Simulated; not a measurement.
Calculated with an electronic-structure code (gas phase, PBE0-D4/def2-TZVP geometries, no zero-point term in ΔE). CCSD(T)/CBS adds triple-zeta CCSD(T) − MP2 to the extrapolated MP2 energy (def2 sets, frozen cores). Functionals use def2-TZVPP. For Ge outer-core shells are correlated without core-valence functions, which leaves a few kJ/mol of doubt a bond. Scalar relativity is left out up to krypton.

Reaction (redistribution): `[BH2][GeH2][CH3]` + `[F][Al]([SiH3])[Cl]` → `[BH2][GeH2][F]` + `[CH3][Al]([SiH3])[Cl]`

CCSD(T)/CBS gives +118.2 kJ/mol.

(1) Another level gave +114.2 kJ/mol. Which?
A. revPBE/def2-TZVPP
B. RPA@PBE/def2-TZVPP
C. MP2/def2-TZVPP
D. PBE0-D4/def2-TZVPP

Largest T1 diagnostic among the species: 0.012.

## Answers

(1) B. RPA@PBE/def2-TZVPP 114.2, PBE0-D4 107.5, MP2/def2-TZVPP 120.0, revPBE 102.9 kJ/mol.

Leaving LDA and LC-ωPBE aside and taking each functional with its dispersion term where it has one, the values, not all of them listed here, spread over 9.1 kJ/mol, from revPBE-D4 to PBE-QIDH. LDA lies +5.0 kJ/mol from PBE without D4. In def2-TZVPP, CCSD(T) changes the Hartree–Fock value by +10.0 kJ/mol (the triples alone add −0.2 kJ/mol) and MP2 changes it by +13.6 kJ/mol. At CCSD(T), def2-SVP lies −5.4 kJ/mol from the extrapolated value and def2-TZVPP −1.9 kJ/mol.

CCSD(T)/CBS has its own doubt, a few kJ/mol and more with outer-core shells, so smaller differences from it don't rank the levels.

Wall-clock times of runs on species here (7 to 10 atoms): revPBE-D4/def2-TZVPP single point (4 runs), 1.2 to 2.1 s each; LC-wPBE/def2-TZVPP single point (2 runs), 1.9 to 2.1 s each; PBE0-D4/def2-TZVP relaxation (4 runs), 13 to 19 s each; PBE0-D4/def2-TZVP vibrational analysis (4 runs), 62 s to 1.8 min each. They ran on 2 threads of Arm Neoverse V1 or Intel Xeon 6975P-C (where recorded). Some hosts were shared with other jobs. The program was a development build.
